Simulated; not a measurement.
Ga(PMe3)H3 (C3H12GaP), relaxed as a singlet with RKS PBE-D4/def2-SVP, starting from the GFN2-xTB geometry. Force threshold 0.02 eV/Å.

Start:

```xyz
17

C     0.7032   -1.1920   -1.1863
C     0.8851    1.5381   -0.4201
C     0.8045   -0.4923    1.5643
Ga   -2.5569    0.1569    0.0462
P    -0.0531    0.0030    0.0040
H     1.7928   -1.1987   -1.1357
H     0.4076   -0.9380   -2.2049
H     0.3433   -2.2003   -0.9788
H     0.5878    1.8944   -1.4070
H     0.6538    2.3244    0.2994
H     1.9643    1.3806   -0.4221
H     0.5582    0.2088    2.3624
H     0.4655   -1.4812    1.8756
H     1.8893   -0.5198    1.4539
H    -2.8934   -1.2640    0.5789
H    -2.8222    0.4332   -1.4592
H    -2.7298    1.3469    1.0294
```

```tsv
step	energy (eV)	largest force component (eV/Å)	SCF passes
1	-64944.7871	0.715	18
2	-64944.9017	0.311	17
3	-64944.9197	0.093	19
4	-64944.9210	0.066	19
5	-64944.9214	0.008	19
```

Force components are those of the run's own axes.

End:

```xyz
17

C     0.676   -1.215   -1.210
C     0.860    1.573   -0.430
C     0.775   -0.499    1.599
Ga   -2.433    0.148    0.045
P     0.010   -0.001    0.001
H     1.784   -1.247   -1.196
H     0.326   -0.937   -2.224
H     0.272   -2.218   -0.972
H     0.513    1.906   -1.428
H     0.575    2.347    0.309
H     1.963    1.456   -0.441
H     0.488    0.234    2.378
H     0.375   -1.489    1.894
H     1.881   -0.551    1.528
H    -2.769   -1.314    0.579
H    -2.698    0.445   -1.498
H    -2.600    1.360    1.064
```

By distances, no bond broke or formed. The bond that changes most is Ga4–P5, from 2.51 to 2.45 Å (atoms count from 1).

No frequencies were taken in this run, so the end may be a saddle point.

Run time 8.5 s (4 threads of Arm Neoverse V1 on a shared host).
